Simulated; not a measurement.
Q: These are the eigenvalues of the occupied orbitals of an atom or ion with whole-number occupations (eV). All-electron calculation, Dirac Kohn-Sham, LDA (Slater exchange, Perdew-Wang correlation), spin-unpolarised, spherical densities, finite nucleus; Fermi nuclear charge, rms radius of each element as measured or else 0.836 A^(1/3) + 0.57 fm. Program: a radial shooting solver on a logarithmic mesh with Libxc functionals.

1s1/2: -149606.0
2s1/2: -29305.51
2p1/2: -28427.09
2p3/2: -21949.17
3s1/2: -7816.618
3p1/2: -7401.527
3p3/2: -5869.294
3d3/2: -5213.885
3d5/2: -4924.082
4s1/2: -2283.354
4p1/2: -2087.997
4p3/2: -1667.142
4d3/2: -1358.491
4d5/2: -1284.583
4f5/2: -878.1588
4f7/2: -857.3110
5s1/2: -713.2372
5p1/2: -630.3791
5p3/2: -515.3689
5d3/2: -392.0797
5d5/2: -374.2510
6s1/2: -268.8642
6p1/2: -237.9147
5f5/2: -230.3045
6p3/2: -207.7072

Which element is it, and in what charge state? The configuration may be excited. Open shells, if any, fill j = l - 1/2 first.

A: Z = 102, nobelium, charge +12: No12+ in [Rn] 5f4. The list shows which subshells hold electrons but not how many an open one holds; the 1s level, -5497.9 hartree, gives Z - s = 104.9 by -(Z - s)^2/2, which with screening and relativity narrows Z to a few neighbours, and the depths of the outer levels then fix element, charge and occupations together.

Timing: the calculation behind this took 0.33 s on one thread (processor not recorded).
